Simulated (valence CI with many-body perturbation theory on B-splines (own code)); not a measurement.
**Fm⁸⁷⁺: electric-dipole lines**

Computed by valence CI with perturbative core correlation (CI+MBPT): three valence electrons over a frozen Dirac-Fock core [Ne], a basis of 11 s, 11 p, 10 d, 8 f, 5 g, 2 h functions for each j, with the one-electron correlation potential Σ1 (screened to all orders), the two-electron term Σ2, the three-electron term Σ3, Breit, model QED; selected single and double excitations, second order for the rest, scaled by the run's own slope (own B-spline code, finite nucleus).

The last digits are not significant, and no measured levels were compared; by estimate large intervals hold to a few tenths of a per cent, small ones and those within an open d or f shell to about a per cent.

Lines 51 to 100 of 579 in falling wavelength, among levels below 539.58 Ry, chosen from the strongest by gf and those to the six lowest levels. Wavelengths and rates use the calculated energies. Electric multipoles are in the length gauge, E1 and E2 with the static RPA response of the core. Weak lines are less certain than strong ones. Lines between different terms over intervals too small for the method are left out, as are lines whose strength nearly cancels. The highest levels of a list are the least certain.

Levels are named by their leading jj configuration (3d3/2^4 stands for four electrons in 3d with j = 3/2), which in mixed levels can hold well under half, so a name can repeat and another be missing. Letters in brackets count levels of one name in rising energy.

| λ vac (Å) | Upper | Lower | A (s⁻¹) | S (a.u.) |
| --- | --- | --- | --- | --- |
| 20.60 | (3s 3p3/2 3d5/2) J=3/2 [a] | (3s 3p3/2^2) J=3/2 | 4.77e+11 | 8.23e-03 |
| 20.43 | (3s 3d5/2^2) J=5/2 | (3s 3p3/2 3d5/2) J=3/2 [b] | 3.61e+11 | 9.11e-03 |
| 20.28 | (3s 3d5/2^2) J=9/2 | (3s 3p3/2 3d5/2) J=7/2 [b] | 3.58e+11 | 1.47e-02 |
| 20.25 | (3d3/2 3d5/2^2) J=7/2 [a] | (3p3/2 3d3/2 3d5/2) J=5/2 [c] | 7.55e+11 | 2.48e-02 |
| 20.22 | (3p1/2 3d3/2 3d5/2) J=7/2 [b] | (3s 3d3/2^2) J=5/2 | 3.01e+11 | 9.82e-03 |
| 20.21 | (3p1/2 3d5/2^2) J=9/2 | (3s 3d3/2 3d5/2) J=7/2 [a] | 4.67e+11 | 1.90e-02 |
| 20.19 | (3s 3p1/2 3d5/2) J=5/2 [a] | (3s 3p1/2 3p3/2) J=3/2 [b] | 5.23e+08 | 1.27e-05 |
| 20.11 | (3s 3d5/2^2) J=7/2 | (3s 3p3/2 3d5/2) J=5/2 [b] | 1.74e+12 | 5.58e-02 |
| 20.00 | (3d3/2 3d5/2^2) J=9/2 | (3p3/2 3d3/2 3d5/2) J=7/2 [c] | 1.51e+12 | 5.97e-02 |
| 19.98 | (3d3/2 3d5/2^2) J=7/2 [b] | (3p3/2 3d3/2 3d5/2) J=5/2 [d] | 7.63e+11 | 2.40e-02 |
| 19.87 | (3p3/2 3d5/2^2) J=11/2 | (3p3/2^2 3d5/2) J=9/2 | 7.63e+11 | 3.55e-02 |
| 19.85 | (3d3/2 3d5/2^2) J=11/2 | (3p3/2 3d3/2 3d5/2) J=9/2 [b] | 1.87e+12 | 8.65e-02 |
| 19.84 | (3s 3d5/2^2) J=3/2 | (3s 3p3/2 3d5/2) J=5/2 [b] | 4.29e+11 | 6.61e-03 |
| 19.83 | (3s 3d3/2 3d5/2) J=3/2 [b] | (3s 3p3/2 3d3/2) J=1/2 [b] | 4.97e+11 | 7.64e-03 |
| 19.80 | (3s 3d3/2 3d5/2) J=7/2 [b] | (3s 3p3/2 3d3/2) J=5/2 [c] | 1.16e+12 | 3.57e-02 |
| 19.80 | (3p1/2 3d3/2 3d5/2) J=5/2 [b] | (3p1/2 3p3/2 3d3/2) J=3/2 [b] | 4.45e+11 | 1.02e-02 |
| 19.78 | (3s 3d3/2 3d5/2) J=5/2 [b] | (3s 3p3/2 3d3/2) J=5/2 [c] | 4.35e+11 | 9.98e-03 |
| 19.76 | (3s 3d5/2^2) J=3/2 | (3s 3p3/2 3d5/2) J=3/2 [b] | 7.02e+11 | 1.07e-02 |
| 19.76 | (3p1/2 3d3/2 3d5/2) J=7/2 [a] | (3p1/2 3p3/2 3d3/2) J=7/2 | 2.50e+11 | 7.61e-03 |
| 19.73 | (3d3/2 3d5/2^2) J=5/2 [a] | (3p3/2 3d3/2 3d5/2) J=3/2 [b] | 1.36e+12 | 3.10e-02 |
| 19.71 | (3p1/2 3d5/2^2) J=7/2 | (3p1/2 3p3/2 3d5/2) J=5/2 [b] | 1.52e+12 | 4.59e-02 |
| 19.69 | (3p3/2 3d5/2^2) J=7/2 [b] | (3p3/2^2 3d5/2) J=5/2 [b] | 2.76e+12 | 8.33e-02 |
| 19.65 | (3p1/2 3d5/2^2) J=5/2 | (3p1/2 3p3/2 3d5/2) J=3/2 [b] | 4.44e+11 | 9.97e-03 |
| 19.64 | (3d3/2 3d5/2^2) J=5/2 [b] | (3p3/2 3d3/2 3d5/2) J=3/2 [c] | 7.76e+11 | 1.74e-02 |
| 19.61 | (3p3/2 3d3/2 3d5/2) J=7/2 [b] | (3p3/2^2 3d3/2) J=7/2 | 7.18e+11 | 2.14e-02 |
| 19.55 | (3s 3p1/2 3d5/2) J=3/2 | (3s 3p1/2 3p3/2) J=1/2 | 1.04e+12 | 1.54e-02 |
| 19.55 | (3d3/2^2 3d5/2) J=5/2 [a] | (3p3/2 3d3/2^2) J=5/2 | 4.50e+11 | 9.97e-03 |
| 19.53 | (3d3/2 3d5/2^2) J=5/2 [a] | (3p3/2 3d3/2 3d5/2) J=5/2 [c] | 3.65e+11 | 8.05e-03 |
| 19.53 | (3p1/2 3d5/2^2) J=3/2 | (3p1/2 3p3/2 3d5/2) J=1/2 | 4.53e+11 | 6.66e-03 |
| 19.50 | (3s 3p1/2 3d5/2) J=5/2 [a] | (3s 3p1/2 3p3/2) J=5/2 | 4.10e+10 | 8.99e-04 |
| 19.47 | (3p3/2 3d3/2 3d5/2) J=3/2 [a] | (3p3/2^2 3d3/2) J=3/2 [a] | 4.86e+11 | 7.08e-03 |
| 19.46 | (3d3/2 3d5/2^2) J=9/2 | (3p3/2 3d3/2 3d5/2) J=7/2 [b] | 1.55e+11 | 5.62e-03 |
| 19.46 | (3p3/2 3d3/2 3d5/2) J=5/2 [b] | (3p3/2^2 3d3/2) J=3/2 [a] | 6.12e+11 | 1.33e-02 |
| 19.45 | (3p1/2 3p3/2 3d5/2) J=3/2 [a] | (3p1/2 3p3/2^2) J=3/2 | 6.09e+11 | 8.85e-03 |
| 19.44 | (3s 3d3/2 3d5/2) J=1/2 | (3s 3p3/2 3d3/2) J=1/2 [b] | 1.19e+12 | 8.65e-03 |
| 19.42 | (3d3/2 3d5/2^2) J=7/2 [a] | (3p3/2 3d3/2 3d5/2) J=5/2 [b] | 3.00e+11 | 8.69e-03 |
| 19.39 | (3d3/2 3d5/2^2) J=7/2 [a] | (3p3/2 3d3/2 3d5/2) J=5/2 [a] | 3.21e+11 | 9.23e-03 |
| 19.37 | (3p3/2 3d3/2 3d5/2) J=3/2 [c] | (3p3/2^2 3d3/2) J=3/2 [b] | 9.77e+11 | 1.40e-02 |
| 19.36 | (3p3/2 3d5/2^2) J=5/2 [b] | (3p3/2^2 3d5/2) J=3/2 | 8.75e+11 | 1.88e-02 |
| 19.31 | (3d3/2^2 3d5/2) J=3/2 | (3p3/2 3d3/2^2) J=1/2 | 4.57e+11 | 6.49e-03 |
| 19.30 | (3s 3d3/2 3d5/2) J=5/2 [b] | (3s 3p3/2 3d3/2) J=3/2 [b] | 7.31e+11 | 1.56e-02 |
| 19.30 | (3s 3d5/2^2) J=9/2 | (3s 3p3/2 3d5/2) J=7/2 [a] | 1.53e+12 | 5.43e-02 |
| 19.29 | (3d3/2 3d5/2^2) J=7/2 [b] | (3p3/2 3d3/2 3d5/2) J=9/2 [b] | 3.24e+11 | 9.19e-03 |
| 19.29 | (3p3/2 3d5/2^2) J=5/2 [a] | (3p3/2^2 3d5/2) J=7/2 | 5.72e+11 | 1.22e-02 |
| 19.24 | (3d3/2^2 3d5/2) J=5/2 [a] | (3p3/2 3d3/2^2) J=3/2 [a] | 7.80e+11 | 1.65e-02 |
| 19.23 | (3p1/2 3d3/2 3d5/2) J=5/2 [a] | (3p1/2 3p3/2 3d3/2) J=3/2 [a] | 6.93e+11 | 1.46e-02 |
| 19.23 | (3d3/2^2 3d5/2) J=9/2 | (3p3/2 3d3/2^2) J=7/2 | 1.35e+12 | 4.74e-02 |
| 19.22 | (3s 3d5/2^2) J=3/2 | (3s 3p3/2 3d5/2) J=1/2 | 7.20e+11 | 1.01e-02 |
| 19.22 | (3p3/2 3d5/2^2) J=7/2 [a] | (3p3/2^2 3d5/2) J=9/2 | 3.34e+11 | 9.38e-03 |
| 19.21 | (3p1/2 3p3/2 3d5/2) J=1/2 | (3p1/2 3p3/2^2) J=1/2 | 1.08e+12 | 7.59e-03 |

Timing: a run of the calculation behind this took 68 s of wall time on one thread of Arm Neoverse V1. The host was shared with other jobs, which can slow a run.
